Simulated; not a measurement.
`B/C=C\O[SiH2][GaH2]` + NH₃ → `N[SiH2][GaH2]` + `B/C=C/O`  (ligand exchange at the Si–O bond)

Program: an electronic-structure code. Geometries: PBE0-D4/def2-TZVP. ΔE: electronic, gas phase. CCSD(T)/CBS is the MP2 limit (def2-TZVPP, def2-QZVPP) plus CCSD(T) − MP2 in def2-TZVPP, frozen cores. This one scheme is used for every species. Double bonds are as drawn, so ΔE can hold a change between cis and trans. Functionals use def2-TZVPP. For Ga outer-core shells are correlated without core-valence functions, which leaves a few kJ/mol of doubt a bond. Scalar relativity is left out up to krypton. Each species was taken in one conformer, which may not be the lowest.

`B/C=C\O[SiH2][GaH2]`:

Cartesian coordinates in Å:
```
B -2.180 0.735 -2.053
C -1.306 -0.435 -1.632
C -0.375 -0.387 -0.659
O -0.116 0.692 0.075
Si 1.152 0.906 1.148
Ga 1.865 -1.123 2.266
H -2.987 0.599 -2.928
H -2.076 1.802 -1.522
H -1.388 -1.407 -2.111
H 0.225 -1.266 -0.407
H 2.291 1.513 0.402
H 0.652 1.917 2.115
H 2.948 -1.004 3.397
H 1.295 -2.542 1.908
```

NH₃:

Z-matrix (Å, degrees):
```
N
H 1 1.013
H 1 1.013 2 107.1
H 1 1.013 2 107.1 3 -114.5
```

`N[SiH2][GaH2]`:

```xyz
9

N     0.791   -0.942   -1.121
Si   -0.622   -0.372   -0.307
Ga    0.029    1.139    1.454
H     1.550   -0.304   -1.296
H     0.713   -1.616   -1.866
H    -1.346   -1.560    0.230
H    -1.623    0.327   -1.182
H     1.462    1.800    1.468
H    -0.953    1.528    2.620
```

`B/C=C/O`:

Z-matrix (Å, degrees):
```
B
C 1 1.509
H 1 1.200 2 119.0
H 1 1.197 2 121.9 3 -180.0
C 2 1.349 1 119.1 3 -0.0
H 2 1.091 1 123.2 3 180.0
O 5 1.331 2 127.3 1 -180.0
H 5 1.086 2 121.6 1 0.0
H 7 0.965 5 109.4 2 0.0
```

```
              species  PBE energy (Eh)
`B/C=C\O[SiH2][GaH2]`      -2394.81349
                  NH₃        -56.51059
      `N[SiH2][GaH2]`      -2272.22200
            `B/C=C/O`       -179.09982
```

(1) Work out ΔE.

Largest T1 diagnostic among the species: 0.014.

Results:

(1) ΔE = (-2272.22200) + (-179.09982) − (-2394.81349) − (-56.51059) = 0.00226 Eh = +0.06 eV. CCSD(T)/CBS gives +0.18 eV.

The D4 term adds +0.07 eV with B3LYP and +0.04 eV with PBE0; it sums over pairs of atoms, weighted by their polarisabilities, and B3LYP, whose exchange is more repulsive, gets the larger term.

B3LYP here is the variant with VWN-RPA as its local correlation; programs differ in this.

Wall times of runs on species here (4 to 14 atoms): PBE0-D4/def2-TZVPP single point (4 runs), 0.46 to 3.4 s each on 2 threads, plus one NVIDIA H100 GPU for one of the runs; CCSD(T)/def2-QZVPP single point (2 runs), 7.5 to 10 s each on 2 threads, plus one NVIDIA H100 GPU for one of the runs; MP2/def2-QZVPP single point (2 runs), 8 to 19 s each on 2 threads, plus one NVIDIA H100 GPU for one of the runs; PBE0-D4/def2-TZVP vibrational analysis (3 runs), 7.5 s to 2.1 min each on 2 threads, plus one NVIDIA H100 GPU for one of the runs. They ran on AMD EPYC 7R13 or Arm Neoverse V2. The hosts and some GPUs were shared, so the times are rough. The program was a development build.
